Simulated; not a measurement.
Consider the ligand exchange at the Si–I bond: `C[SiH](C)I` + CH₃OH → `CO[SiH](C)C` + HI.

Calculated with an electronic-structure code (gas phase, PBE0-D4/def2-TZVP geometries, no zero-point term in ΔE). CBS: MP2 limit from def2 TZ/QZ plus the TZ coupled-cluster correction, frozen cores. This one scheme is used for every species. DFT in def2-TZVPP. B3LYP here is the variant with VWN-RPA as its local correlation; programs differ in this. HSE06 is defined as in plane-wave codes. Elements past krypton have def2 core potentials. For I outer-core shells are correlated without core-valence functions, which leaves a few kJ/mol of doubt a bond. One conformer a species, not always the lowest.

| level | ΔE (kJ/mol) | difference from CCSD(T)/CBS |
| --- | --- | --- |
| LDA (SPW92) | -3.8 | -5.3 |
| PBE-D4 | 6.0 | 4.5 |
| revPBE-D4 | 3.6 | 2.1 |
| BLYP-D4 | -8.8 | -10.3 |
| r2SCAN-D4 | -2.8 | -4.3 |
| B97M-V | -12.9 | -14.4 |
| PBE0-D4 | 6.3 | 4.8 |
| B3LYP-D4 | -7.4 | -8.9 |
| r2SCANh-D4 | -1.8 | -3.3 |
| r2SCAN0-D4 | -0.5 | -2.0 |
| BHLYP-D4 | -6.5 | -8.0 |
| CAM-B3LYP-D4 | -14.3 | -15.8 |
| ωB97X-V | -4.7 | -6.2 |
| PBE-QIDH | 4.0 | 2.5 |
| PBE | 6.0 | 4.5 |
| revPBE | 9.3 | 7.8 |
| BLYP | -8.3 | -9.8 |
| r2SCAN | -2.2 | -3.7 |
| PBE0 | 6.2 | 4.7 |
| r2SCANh | -1.3 | -2.8 |
| r2SCAN0 | -0.1 | -1.6 |
| HSE06 | 6.7 | 5.2 |
| BHLYP | -10.4 | -11.9 |
| CAM-B3LYP | -14.8 | -16.3 |
| LC-ωPBE | -1.5 | -3.0 |
| RPA@PBE/def2-TZVPP | -12.3 | -13.8 |
| HF/def2-SVP | -4.8 | -6.3 |
| MP2/def2-SVP | -2.5 | -4.0 |
| CCSD/def2-SVP | -8.3 | -9.8 |
| CCSD(T)/def2-SVP | -8.2 | -9.7 |
| HF/def2-TZVPP | -10.5 | -12.0 |
| MP2/def2-TZVPP | 1.3 | -0.2 |
| SCS-MP2/def2-TZVPP | -4.8 | -6.3 |
| CCSD(T)/def2-TZVPP | -7.8 | -9.3 |
| HF/def2-QZVPP | -11.3 | -12.8 |
| MP2/def2-QZVPP | 6.4 | 4.9 |
| SCS-MP2/def2-QZVPP | 0.0 | -1.5 |
| HF/CBS(def2) | -11.5 | -13.0 |
| MP2/CBS(def2) | 10.6 | 9.1 |
| CCSD/CBS(def2) | -0.1 | -1.6 |
| CCSD(T)/CBS | 1.5 | 0 |

Largest T1 diagnostic among the species: 0.010.

At CCSD(T), def2-SVP lies −9.7 kJ/mol from the extrapolated value and def2-TZVPP −9.3 kJ/mol. Leaving LDA and LC-ωPBE aside and taking each functional with its dispersion term where it has one, the values, not all of them listed here, spread over 21.3 kJ/mol, from CAM-B3LYP-D4 to HSE06-D4. LDA lies −9.8 kJ/mol from PBE without D4.

CCSD(T)/CBS has its own doubt, a few kJ/mol and more with outer-core shells, so smaller differences from it don't rank the levels.

Wall times of runs on species here (2 to 15 atoms): revPBE-D4/def2-TZVPP single point (4 runs), 0.3 to 2.3 s each; BHLYP-D4/def2-TZVPP single point (4 runs), 0.35 to 3.7 s each; r2SCAN-D4/def2-TZVPP single point (4 runs), 0.8 to 6 s each; r2SCAN0-D4/def2-TZVPP single point (4 runs), 0.6 to 6 s each; PBE0-D4/def2-TZVP relaxation (4 runs), 2 to 32 s each; CCSD(T)/def2-TZVPP single point (4 runs), 0.8 s to 10 min each. They ran on 2 to 4 threads of Arm Neoverse V2 (where recorded). Some hosts were shared, so the times are rough. The program was a development build.
